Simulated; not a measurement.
C₂H₆BrGaS (`C[CH2][Ga]([SH])[Br]`), 11 atoms. Total charge 0; spin multiplicity 1. Correlated methods include outer-core shells of Br, Ga, which these sets cover unevenly. Scalar relativity is left out up to krypton. All runs use 4 threads of an Arm Neoverse V1 on a shared host. Correlated methods freeze the cores.

Q: How many basis functions does each run have, and how long does it take? RKS PBE0-D4/def2-TZVP relaxation (13 steps); RKS LC-ωPBE/def2-TZVPP energy; RKS PBE0-D4/def2-SVP energy; RHF-MP2/def2-TZVPP energy; RKS PBE-D4/def2-TZVPP energy and forces; RKS PBE0-D4/def2-QZVPP energy; RKS PBE0-D4/def2-TZVP frequencies; RHF-CCSD(T)/def2-SVP energy; RKS B2PLYP (frozen core)/def2-TZVPP energy; RKS ωB97M-V/def2-QZVPP energy; direct RPA on PBE orbitals/def2-TZVPP energy; RKS ωB97M-V/def2-SVP energy. (An estimate is asked.)

A: Computed: Other jobs shared the machine, so times are rough.

| level | job | functions | wall time | peak host memory (GiB) |
| --- | --- | --- | --- | --- |
| RKS PBE0-D4/def2-SVP | energy | 140 | 2.5 s | 0.62 |
| RKS PBE-D4/def2-TZVPP | energy and forces | 284 | 4.5 s | 0.47 |
| RKS LC-ωPBE/def2-TZVPP | energy | 284 | 5.5 s | 0.74 |
| RHF-MP2/def2-TZVPP | energy | 284 | 8 s | 0.87 |
| direct RPA on PBE orbitals/def2-TZVPP | energy | 284 | 9.5 s | 0.77 |
| RKS ωB97M-V/def2-SVP | energy | 140 | 10 s | 0.62 |
| RKS B2PLYP (frozen core)/def2-TZVPP | energy | 284 | 12 s | 0.92 |
| RKS PBE0-D4/def2-QZVPP | energy | 542 | 26 s | 2.7 |
| RHF-CCSD(T)/def2-SVP | energy | 140 | 28 s | 0.97 |
| RKS ωB97M-V/def2-QZVPP | energy | 542 | 50 s | 3.2 |
| RKS PBE0-D4/def2-TZVP | relaxation (13 steps) | 231 | 100 s | 0.89 |
| RKS PBE0-D4/def2-TZVP | frequencies | 231 | 6.1 min | 0.89 |

LC-ωPBE has ω = 0.4 bohr⁻¹.
